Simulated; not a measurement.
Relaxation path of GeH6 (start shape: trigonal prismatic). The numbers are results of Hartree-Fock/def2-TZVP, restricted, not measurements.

```xyz
7

Ge     0.0000     0.0000     0.0000
H      1.1713     0.0000     1.0182
H     -0.5857     1.0144     1.0182
H     -0.5857    -1.0144     1.0182
H      1.1713     0.0000    -1.0182
H     -0.5857     1.0144    -1.0182
H     -0.5857    -1.0144    -1.0182
```
Charge 0, spin multiplicity 1.

Energy above the end point at the optimiser's evaluations (trial steps that it rejected included):

```
evaluation | kcal/mol
        1 | ############################## 129.17
        2 | ###################### 96.03
        3 | ################## 75.64
        4 | ########## 42.43
        5 | ## 10.56
        6 | # 4.93
        7 |  1.38
        8 |  0.62
        9 |  0.04
       10 |  0.00
       11 |  0.00
```

Distances along the way (Å):

| evaluation | Ge1–H6 | H3–H6 |
|---|---|---|
| 1 | 1.55 | 2.04 |
| 3 | 1.64 | 1.51 |
| 5 | 1.74 | 0.75 |
| 7 | 1.99 | 0.75 |
| 9 | 2.24 | 0.74 |
| 11 | 2.23 | 0.75 |

Outcome: it rearranges (lost Ge1–H3 and Ge1–H6; formed H3–H6), and the centre is square pyramidal if H2 is counted as the apex over a nearly square-planar GeH4; an H2 unit (H3–H6 0.75 Å) sits side-on at Ge1; saddle of order 2, 1536i, 95i cm⁻¹ (C2v). Following the 1536i mode down leads 95.7 kcal/mol lower; no bound minimum is reached, and the pieces drift apart (separated GeH4 + H2 (closest contact H···H 4.8 Å), [GeH4].[H][H]; C2). At that end: Distances between the pieces and their soft modes are only loosely converged.
